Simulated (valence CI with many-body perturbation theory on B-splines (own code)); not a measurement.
## Ts⁶⁶⁺: E2, M1 decay

Method: configuration interaction combined with many-body perturbation theory (CI+MBPT): five valence electrons over a frozen Dirac-Fock core [Kr] 4d10, radial functions for each j: 7 s, 7 p, 7 d, 7 f, 4 g, 2 h, with the one-electron correlation potential Σ1 (screened to all orders), the two-electron term Σ2, the three-electron term Σ3, Breit, model QED; selected single and double excitations, second order for the rest (own B-spline code, finite nucleus).

The last digits are not significant, and no measured levels were compared; by estimate large intervals hold to a few tenths of a per cent, small ones and those within an open d or f shell to about a per cent. Among the levels kept, up to 430 cm⁻¹ of a level comes from second order outside the variational space, and about a tenth of that is noise between levels of different J, which matters for small intervals. Only levels of the ground parity were solved; by the run's estimate the other parity begins above the list, which can be wrong where configurations are misplaced. The start configuration was taken from a lighter ion of the sequence.

Lines 1 to 50 of 120 in falling wavelength, among levels below 127.72 eV, chosen from the decays that carry over 1 % of a level's rate. Wavelengths and rates use the calculated energies. Electric multipoles are in the length gauge, E1 and E2 with the static RPA response of the core. S is in atomic units (e²a₀⁴ for E2 and M2, e²a₀⁶ for E3), for M1 in squared Bohr magnetons. Weak lines are less certain than strong ones. Lines between different terms over intervals too small for the method are left out, as are lines whose strength nearly cancels.

Levels are named by their leading jj configuration (3d3/2^4 stands for four electrons in 3d with j = 3/2), which in mixed levels can hold well under half, so a name can repeat and another be missing. Letters in brackets count levels of one name in rising energy.

| λ vac (nm) | Upper | Lower | Type | A (s⁻¹) | S (a.u.) |
| --- | --- | --- | --- | --- | --- |
| 764.8 | (4f5/2^4 4f7/2) J=11/2 [a] | (4f5/2^4 4f7/2) J=9/2 [a] | M1 | 2.51e+01 | 5.00e+00 |
| 418.0 | (4f5/2^4 4f7/2) J=1/2 | (4f5/2^4 4f7/2) J=3/2 [a] | M1 | 4.99e+02 | 2.70e+00 |
| 360.5 | (4f5/2^4 4f7/2) J=9/2 [b] | (4f5/2^4 4f7/2) J=7/2 [b] | M1 | 2.64e+02 | 4.59e+00 |
| 283.6 | (4f5/2^4 4f7/2) J=11/2 [b] | (4f5/2^4 4f7/2) J=9/2 [b] | M1 | 3.30e+02 | 3.35e+00 |
| 279.4 | (4f5/2^3 4f7/2^2) J=21/2 | (4f5/2^3 4f7/2^2) J=17/2 [a] | E2 | 2.73e-08 | 9.13e-08 |
| 258.1 | (4f5/2^4 4f7/2) J=13/2 | (4f5/2^4 4f7/2) J=15/2 | M1 | 4.16e+02 | 3.72e+00 |
| 255.7 | (4f5/2^3 4f7/2^2) J=19/2 | (4f5/2^3 4f7/2^2) J=17/2 [a] | M1 | 6.71e+02 | 8.32e+00 |
| 215.6 | (4f5/2^3 4f7/2^2) J=17/2 [b] | (4f5/2^3 4f7/2^2) J=17/2 [a] | M1 | 2.43e+01 | 1.63e-01 |
| 159.2 | (4f5/2^4 4f7/2) J=9/2 [b] | (4f5/2^4 4f7/2) J=11/2 [a] | M1 | 7.92e+02 | 1.18e+00 |
| 149.2 | (4f5/2^4 4f7/2) J=9/2 [a] | (4f5/2^4 4f7/2) J=7/2 [a] | M1 | 4.36e+03 | 5.37e+00 |
| 131.7 | (4f5/2^4 4f7/2) J=9/2 [b] | (4f5/2^4 4f7/2) J=9/2 [a] | M1 | 9.35e+02 | 7.93e-01 |
| 110.1 | (4f5/2^4 4f7/2) J=11/2 [b] | (4f5/2^4 4f7/2) J=13/2 | M1 | 2.50e+03 | 1.48e+00 |
| 101.9 | (4f5/2^4 4f7/2) J=11/2 [b] | (4f5/2^4 4f7/2) J=11/2 [a] | M1 | 1.14e+03 | 5.37e-01 |
| 99.86 | (4f5/2^4 4f7/2) J=7/2 [b] | (4f5/2^4 4f7/2) J=5/2 [a] | M1 | 1.08e+04 | 3.19e+00 |
| 89.96 | (4f5/2^4 4f7/2) J=11/2 [b] | (4f5/2^4 4f7/2) J=9/2 [a] | M1 | 2.89e+02 | 9.35e-02 |
| 86.83 | (4f5/2^4 4f7/2) J=7/2 [b] | (4f5/2^4 4f7/2) J=7/2 [a] | M1 | 6.26e+03 | 1.21e+00 |
| 73.55 | (4f5/2^4 4f7/2) J=3/2 [b] | (4f5/2^4 4f7/2) J=1/2 | M1 | 4.62e+02 | 2.73e-02 |
| 73.32 | (4f5/2^4 4f7/2) J=5/2 [b] | (4f5/2^4 4f7/2) J=3/2 [a] | M1 | 5.36e+03 | 4.70e-01 |
| 69.98 | (4f5/2^4 4f7/2) J=9/2 [b] | (4f5/2^4 4f7/2) J=7/2 [a] | M1 | 3.74e+03 | 4.76e-01 |
| 68.61 | (4f5/2^4 4f7/2) J=5/2 [b] | (4f5/2^4 4f7/2) J=5/2 [a] | M1 | 5.61e+03 | 4.03e-01 |
| 67.63 | (4f5/2^4 4f7/2) J=7/2 [c] | (4f5/2^4 4f7/2) J=5/2 [b] | M1 | 5.12e+03 | 4.70e-01 |
| 62.55 | (4f5/2^4 4f7/2) J=3/2 [b] | (4f5/2^4 4f7/2) J=3/2 [a] | M1 | 1.09e+03 | 3.96e-02 |
| 62.20 | (4f5/2^4 4f7/2) J=5/2 [b] | (4f5/2^4 4f7/2) J=7/2 [a] | M1 | 4.69e+03 | 2.51e-01 |
| 60.34 | (4f5/2^4 4f7/2) J=7/2 [c] | (4f5/2^4 4f7/2) J=9/2 [b] | M1 | 2.53e+03 | 1.65e-01 |
| 59.08 | (4f5/2^4 4f7/2) J=3/2 [b] | (4f5/2^4 4f7/2) J=5/2 [a] | M1 | 1.19e+03 | 3.65e-02 |
| 51.69 | (4f5/2^4 4f7/2) J=7/2 [c] | (4f5/2^4 4f7/2) J=7/2 [b] | M1 | 1.14e+03 | 4.66e-02 |
| 41.38 | (4f5/2^4 4f7/2) J=7/2 [c] | (4f5/2^4 4f7/2) J=9/2 [a] | M1 | 4.90e+03 | 1.03e-01 |
| 34.10 | (4f5/2^3 4f7/2^2) J=13/2 [a] | (4f5/2^4 4f7/2) J=11/2 [b] | M1 | 3.17e+04 | 6.53e-01 |
| 34.06 | (4f5/2^4 4f7/2) J=7/2 [c] | (4f5/2^4 4f7/2) J=5/2 [a] | M1 | 2.11e+03 | 2.47e-02 |
| 32.40 | (4f5/2^4 4f7/2) J=7/2 [c] | (4f5/2^4 4f7/2) J=7/2 [a] | M1 | 1.60e+03 | 1.62e-02 |
| 32.27 | (4f5/2^3 4f7/2^2) J=7/2 [a] | (4f5/2^4 4f7/2) J=9/2 [b] | M1 | 4.69e+04 | 4.67e-01 |
| 31.18 | (4f5/2^3 4f7/2^2) J=11/2 [a] | (4f5/2^4 4f7/2) J=9/2 [b] | M1 | 8.20e+04 | 1.11e+00 |
| 30.87 | (4f5/2^3 4f7/2^2) J=5/2 [b] | (4f5/2^4 4f7/2) J=5/2 [b] | M1 | 1.23e+05 | 8.07e-01 |
| 30.86 | (4f5/2^3 4f7/2^2) J=9/2 [b] | (4f5/2^4 4f7/2) J=11/2 [b] | M1 | 6.83e+04 | 7.44e-01 |
| 30.45 | (4f5/2^3 4f7/2^2) J=3/2 [b] | (4f5/2^4 4f7/2) J=3/2 [b] | M1 | 1.83e+05 | 7.67e-01 |
| 29.61 | (4f5/2^3 4f7/2^2) J=7/2 [a] | (4f5/2^4 4f7/2) J=7/2 [b] | M1 | 2.37e+05 | 1.83e+00 |
| 28.42 | (4f5/2^3 4f7/2^2) J=3/2 [b] | (4f5/2^4 4f7/2) J=5/2 [b] | M1 | 2.00e+05 | 6.79e-01 |
| 27.99 | (4f5/2^3 4f7/2^2) J=7/2 [b] | (4f5/2^4 4f7/2) J=9/2 [b] | M1 | 3.06e+04 | 1.99e-01 |
| 27.83 | (4f5/2^3 4f7/2^2) J=9/2 [b] | (4f5/2^4 4f7/2) J=9/2 [b] | M1 | 4.69e+05 | 3.75e+00 |
| 27.62 | (4f5/2^3 4f7/2^2) J=9/2 [a] | (4f5/2^4 4f7/2) J=9/2 [a] | M1 | 2.62e+05 | 2.05e+00 |
| 27.50 | (4f5/2^3 4f7/2^2) J=9/2 [d] | (4f5/2^4 4f7/2) J=11/2 [b] | M1 | 1.23e+05 | 9.46e-01 |
| 27.37 | (4f5/2^3 4f7/2^2) J=11/2 [c] | (4f5/2^4 4f7/2) J=11/2 [b] | M1 | 9.37e+05 | 8.55e+00 |
| 27.34 | (4f5/2^3 4f7/2^2) J=15/2 [a] | (4f5/2^4 4f7/2) J=13/2 | M1 | 2.15e+05 | 2.60e+00 |
| 27.06 | (4f5/2^3 4f7/2^2) J=5/2 [b] | (4f5/2^4 4f7/2) J=7/2 [b] | M1 | 2.41e+05 | 1.06e+00 |
| 26.67 | (4f5/2^3 4f7/2^2) J=9/2 [c] | (4f5/2^4 4f7/2) J=9/2 [b] | M1 | 4.47e+04 | 3.14e-01 |
| 26.57 | (4f5/2^3 4f7/2^2) J=11/2 [a] | (4f5/2^4 4f7/2) J=13/2 | M1 | 3.12e+04 | 2.60e-01 |
| 26.49 | (4f5/2^3 4f7/2^2) J=11/2 [b] | (4f5/2^4 4f7/2) J=9/2 [b] | M1 | 2.62e+04 | 2.17e-01 |
| 26.07 | (4f5/2^3 4f7/2^2) J=11/2 [a] | (4f5/2^4 4f7/2) J=11/2 [a] | M1 | 7.02e+05 | 5.54e+00 |
| 26.03 | (4f5/2^3 4f7/2^2) J=13/2 [a] | (4f5/2^4 4f7/2) J=13/2 | M1 | 1.09e+06 | 9.98e+00 |
| 25.97 | (4f5/2^3 4f7/2^2) J=7/2 [b] | (4f5/2^4 4f7/2) J=7/2 [b] | M1 | 2.23e+05 | 1.16e+00 |

The calculation behind this took 6.6 min of wall time on one thread of Arm Neoverse V2. The host was shared, so the time is rough.
